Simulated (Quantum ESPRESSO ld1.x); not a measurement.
Species: Po+. Configuration: [Xe] 4f14 5d9 6s2 6p3 6d1 (not the ground configuration).

Method: scalar-relativistic Kohn-Sham, OLYP, spin-unpolarised, spherical densities, point nucleus; computed with ld1.x of Quantum ESPRESSO 7.5.

Energy parts (eV):
part                      energy
total                  -604049.8
kinetic                 687963.2
electron-nucleus      -1510567.9
Hartree                 229707.2
exchange-correlation    -11152.3

Orbitals (lengths in bohr, moments of r in powers of bohr; <r^-3> diverges for s and p1/2; r(max) is where P^2 peaks; r(90%) holds 90 % of the orbital's charge):
orbital  occ.  eigenvalue (eV)    r(max)      <r>  r(90%)   <r^-3>
1s          2         -93300.7  0.009471  0.01553  0.0285        -
2s          2         -16863.1   0.05523  0.06536   0.102        -
2p          6         -14384.4   0.04623  0.05967  0.0974    32580
3s          2         -4108.66    0.1558   0.1687   0.247        -
3p          6         -3403.21    0.1565   0.1711   0.256     7631
3d         10         -2707.65    0.1275   0.1551   0.240    912.4
4s          2         -970.366    0.3494   0.3699   0.530        -
4p          6         -739.251    0.3696   0.3952   0.572     1905
4d         10         -479.097    0.3746   0.4139   0.615    202.9
4f         14         -193.209    0.3340   0.4279   0.675    42.33
5s          2         -190.550    0.7516   0.8063    1.14        -
5p          6         -124.314    0.8370   0.9144    1.31    381.6
5d          9         -50.1737    0.9876    1.144    1.70    29.06
6s          2         -29.8371     1.728    1.928    2.76        -
6p          3         -16.3645     2.120    2.430    3.54    47.37
7s          0          -6.2161     4.434    5.015    7.26        -
6d          1          -4.7109     3.464    4.423    6.86    1.494
7p          0          -3.9914     6.044    6.809    9.81    5.298
7d          0          -1.9800     10.17    10.42    14.8   0.3761
5f          0          -1.6727     8.872    9.334    13.9  0.02438

The highest occupied level is 6d at -4.711 eV. The configuration is held as typed, so some empty levels lie below it. Summed over all electrons, <r^2> = 78.79 bohr^2, which gives a Langevin (diamagnetic) susceptibility term of -62.4 x 10^-6 cm^3/mol. The density falls to 0.001 e/bohr^3 at r = 4.71 bohr.

The calculation behind this took 2 s on one thread (processor not recorded).
